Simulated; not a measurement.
Results of a calculation; reference values are marked as such.
Mc, configuration [Rn] 5f14 6d10 7s2 7p3 (a chosen configuration; the ground configuration is not known). Level of theory: scalar-relativistic Kohn-Sham, r2SCAN, spin-polarised, spherical densities, finite nucleus; open shells are filled with parallel spins first (spin-orbit coupling, left out, can overturn this in heavy ions); meta-GGA in the generalised Kohn-Sham scheme; Fermi nuclear charge, rms radius 6.1 fm (estimated from 0.836 A^(1/3) + 0.57 fm) (a radial shooting solver on a logarithmic mesh with Libxc functionals).

Normalised radial functions P(r) = r R(r), r in bohr:

```
   r/bohr * 6d down (the largest magnitude, 0.96, reaches the edge; | marks zero)
 0.001571                             *
 0.001843                             *
 0.002163                             *
 0.002538                             *
 0.002979                             *
 0.003496                             *
 0.004102                             *
 0.004814                             *
 0.005649                             *
  0.00663                             *
  0.00778                             *
  0.00913                             *
  0.01071                             *
  0.01257                             |*
  0.01475                             |*
  0.01731                             |*
  0.02032                             | *
  0.02384                             | *
  0.02798                             |  *
  0.03284                             |   *
  0.03853                             |    *
  0.04522                             |     *
  0.05307                             |      *
  0.06227                             |      *
  0.07367                             |      *
  0.08645                             |    *
   0.1014                             |  *
    0.119                            *|
   0.1397                        *    |
   0.1639                     *       |
   0.1924                   *         |
   0.2258                     *       |
   0.2649                         *   |
   0.3109                             |  *
   0.3649                             |         *
   0.4282                             |             *
   0.5025                             |            *
   0.5897                             |      *
    0.692                           * |
    0.812                *            |
   0.9529        *                    |
    1.118   *                         |
    1.312  *                          |
     1.54     *                       |
    1.807         *                   |
    2.121               *             |
    2.489                    *        |
    2.921                        *    |
    3.427                          *  |
    4.022                            *|
     4.72                            *|
    5.539                             *
      6.5                             *
    7.628                             *
    8.951                             *
     10.5                             *
```

6d down: eigenvalue -21.956 eV, 3 radial nodes at r = 0.114, 0.289, 0.669 bohr, <r> = 1.46 bohr, 90 % of the charge inside 2.14 bohr.

Time and hardware: the run behind this needed 0.51 s (wall time) on one thread (processor not recorded).
